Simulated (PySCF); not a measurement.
Calculated NMR parameters of C/C(=C(\[SiH3])C(Cl)Cl)C(Cl)Cl

| Quantity | Value |
| --- | --- |
| Formula | C5H8Cl4Si |
| SMILES | C/C(=C(\[SiH3])C(Cl)Cl)C(Cl)Cl |
| InChI | InChI=1S/C5H8Cl4Si/c1-2(4(6)7)3(10)5(8)9/h4-5H,1,10H3/b3-2+ |
| Point group of the computed structure | C1 |
| Degrees of unsaturation | 1 |
| Carbon signals | 5 |
| Proton signals | 4 |

Bonds (- single, = double, # triple, : aromatic): C1-C2, C2=C3, C3-Si4, C3-C5, C5-Cl6, C5-Cl7, C2-C8, C8-Cl9, C8-Cl10. C1 carries H11, H12, H13; Si4 carries H14, H15, H16; C5 carries H17; C8 carries H18. Stereochemistry as in C/C(=C(\[SiH3])C(Cl)Cl)C(Cl)Cl.

PySCF 2.14 calculation with σ from GIAO-PBE0/pcSseg-1 and coordinates at the GFN2-xTB level; no relativistic terms, one averaged value for each set of equivalent atoms, one computed conformer, isolated molecule.

δ = σ(ref) − σ, references computed at the same level: ¹H and ¹³C and ²⁹Si vs TMS.

| carbon | δC, type | δH (multiplicity) | HMBC from (2–3 bonds) | span of the C tensor (ppm) |
| --- | --- | --- | --- | --- |
| C1 | 22.2, CH3 | 2.19 (s) | H18 | 23 |
| C2 | 166.0, C | – | H18, H17, H14/H15/H16, H11/H12/H13 | 239 |
| C3 | 135.3, C | – | H18, H17, H14/H15/H16, H11/H12/H13 | 181 |
| C5 | 83.1, CH | 6.31 (s) | H14/H15/H16 | 53 |
| C8 | 83.8, CH | 7.76 (s) | H11/H12/H13 | 51 |

Other nuclei:
```csv
atoms,nucleus,environment,δ (ppm),σ (ppm)
H14/H15/H16,¹H,hydrogen on a silicon bonded to C,4.22,27.50
Si4,²⁹Si,"silicon bonded to C, 3 H",-70.9,420.0
```

- Carbon types of the structure: 2 × C, 2 × CH, 1 × CH3, leaving 3 H on heteroatoms.
- δC 166.0, 135.3: fully substituted alkene carbon.
- δC 83.8, 83.1: allylic sp3 CH bonded to 2 Cl; 2 electronegative neighbours deshield it.
- δC 22.2: allylic methyl carbon; aliphatic region, no heteroatom directly attached.
- δH 7.76, 6.31: hydrogen on an allylic sp3 CH bonded to 2 Cl; its carbon carries Cl, hence the downfield position.
- δH 2.19: hydrogen on an allylic methyl carbon; allylic position.

Carbons that carry Cl, above all several Cl atoms, come out too deshielded, partly because spin–orbit coupling is missing. Shifts are as computed. Against solution values, carbons near 30 ppm lie about +3 ppm off and those near 130 ppm about +5 ppm; carbons on Cl a further +6 ppm. Of 1309 compounds with measured shifts, 239 miss one by over three times the rms of a fit or turn the order of signals round; such compounds aren't used in these exercises. Multiplicities follow the n + 1 count of equivalent neighbours, as no J values were calculated; m marks all less simple cases, F and P coupling included.

The PBE0/pcSseg-1 NMR shielding run behind this (18 atoms in its input) needed 2 min (wall time) on one thread of Arm Neoverse N1, with a peak memory of 1.2 GiB. The host was shared with other jobs, which can slow a run.
